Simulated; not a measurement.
Reactions of CH₃GaO (`O=[CH][GaH2]`).

Gas-phase electronic energies from the program, PBE0-D4/def2-TZVP geometries. CCSD(T)/CBS is the MP2 limit (def2-TZVPP, def2-QZVPP) plus CCSD(T) − MP2 in def2-TZVPP, frozen cores. This one scheme is used for every species. Functionals use def2-TZVPP. B3LYP here is the variant with VWN-RPA as its local correlation; programs differ in this. For As, Ga outer-core shells are correlated without core-valence functions, which leaves a few kJ/mol of doubt a bond. Scalar relativity is left out up to krypton. Each species was taken in one conformer, which may not be the lowest. Close contacts that the SMILES don't draw, and that count in the energies: Ga···S 2.53 Å in `S[PH][GaH2]`.

```json
{"reaction": "`O=[CH][GaH2]` + PH₃ → `[PH2][GaH2]` + `C=O`", "PBE0-D4 (eV)": "-0.80", "B3LYP-D4 (eV)": "-0.73"}
{"reaction": "`O=[CH][GaH2]` + `C#CO` → `C#COC=O` + `[GaH3]`", "PBE0-D4 (eV)": "-0.40", "B3LYP-D4 (eV)": "-0.39"}
{"reaction": "`O=[CH][GaH2]` + arsine → `[GaH2][AsH2]` + `C=O`", "PBE0-D4 (eV)": "-0.93", "B3LYP-D4 (eV)": "-0.88"}
{"reaction": "`O=[CH][GaH2]` + `C[SiH]1CN1` → `C[Si@H]1N[C@@H]1[GaH2]` + `C=O`", "PBE0-D4 (eV)": "-0.26", "B3LYP-D4 (eV)": "-0.23"}
{"reaction": "`O=[CH][GaH2]` + `PS` → `S[PH][GaH2]` + `C=O`", "PBE0-D4 (eV)": "-0.94", "B3LYP-D4 (eV)": "-0.82"}
{"reaction": "`O=[CH][GaH2]` + `O[SiH](S)Cl` → `S[SiH](Cl)[O][GaH2]` + `C=O`", "PBE0-D4 (eV)": "-1.15", "B3LYP-D4 (eV)": "-1.22"}
{"reaction": "`O=[CH][GaH2]` + `NBN` → `NBNC=O` + `[GaH3]`", "PBE0-D4 (eV)": "-0.64", "B3LYP-D4 (eV)": "-0.59"}
```

(1) Give the CCSD(T)/CBS values in the same order. (An estimate is asked.)

Largest T1 diagnostic: 0.017, for `O=[CH][GaH2]`.

Results:

(1) Computed: -0.77, -0.32, -0.92, -0.33, -0.94, -1.23, -0.50 eV.

Wall-clock times of runs on species here (4 to 13 atoms): PBE0-D4/def2-TZVPP single point (17 runs), 0.35 to 5.5 s each on 2 to 4 threads, plus one NVIDIA H100 GPU for one of the runs; PBE0-D4/def2-TZVP vibrational analysis (15 runs), 4 s to 4.6 min each on 2 to 4 threads. They ran on various AMD EPYC and Arm Neoverse processors (where recorded). Some hosts and some GPUs were shared, so the times are rough. The program was a development build.
